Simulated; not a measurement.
Input (PBE-QIDH/def2-TZVPD):

Input:
```yaml
crystal:
  periodic: [false, false, false]
  atoms:
    - {symbol: C, position_ang: [-1.70031984, 0.25222411, 0.24847384]}
    - {symbol: C, position_ang: [-1.26453226, -1.17680882, -0.18531255]}
    - {symbol: C, position_ang: [0.25015884, -1.09699699, -0.46726680]}
    - {symbol: C, position_ang: [0.68531337, 0.10004948, 0.36856753]}
    - {symbol: C, position_ang: [-0.42908947, 1.12353790, 0.19270109]}
    - {symbol: N, position_ang: [2.03423213, 0.64656321, -0.08306644]}
    - {symbol: H, position_ang: [-2.10054526, 0.23730666, 1.26112083]}
    - {symbol: H, position_ang: [-2.47745279, 0.66087832, -0.39310513]}
    - {symbol: H, position_ang: [-1.46169412, -1.89339598, 0.61046323]}
    - {symbol: H, position_ang: [-1.80237993, -1.52407396, -1.06435519]}
    - {symbol: H, position_ang: [0.42626519, -0.88036808, -1.52628624]}
    - {symbol: H, position_ang: [0.78363201, -2.01477705, -0.22083538]}
    - {symbol: H, position_ang: [0.82389671, -0.16868510, 1.41653058]}
    - {symbol: H, position_ang: [-0.41478802, 1.91413178, 0.94267504]}
    - {symbol: H, position_ang: [-0.33562716, 1.59288014, -0.79245575]}
    - {symbol: H, position_ang: [2.30759677, 1.46760651, 0.46213993]}
    - {symbol: H, position_ang: [2.77284886, -0.05485807, 0.00940482]}
    - {symbol: H, position_ang: [1.98943911, 0.92537806, -1.06681013]}
basis:
  gaussian:
    orbitals: def2-TZVPD
hamiltonian:
  xc: {name: PBE-QIDH}
total_charge: 1
magnetization: {spin_polarized: false}
correlation: {electrons: outside_noble_gas}
```

Output:

```
WARN dft: RAYON_NUM_THREADS=12 ignored (pool sized by the plan → 12); use --threads N
Functional definition: PBE-QIDH
integrals: 1.25 GiB planned
2334 factors; integrals over basis functions are off by at most 1.2e-3 eV
0.52 GiB of the device are held for the grids
1.92 GiB of device memory are held for the factors and their scratch space
mean field: 2.94 GiB planned
mean field evaluation 1: about -6836.3501 eV, gradient 6.8e1 eV
mean field evaluation 2: about -6836.3867 eV, gradient 6.8e1 eV
mean field evaluation 4: about -6847.1799 eV, gradient 4.8e0 eV
mean field evaluation 8: about -6847.2435 eV, gradient 4.1e-1 eV
mean field evaluation 16: about -6847.2439 eV, gradient 8.1e-5 eV
mean field -6847.24392937 eV, -251.6315731758 hartree, gradient 1.3e-6 eV, S^2 0.000000; 0 other end points of the search recorded, 0 dependent functions left out
6 core orbitals not correlated
reference -6847.24394264 eV, -251.6315736634 hartree; 18, 18 occupied and 306, 306 virtual orbitals, 2334 factors
second order -31.81634900 eV of doubles, -0.00000000 eV of singles
Total energy: -6857.84939231 eV, -252.0213167500 hartree
```
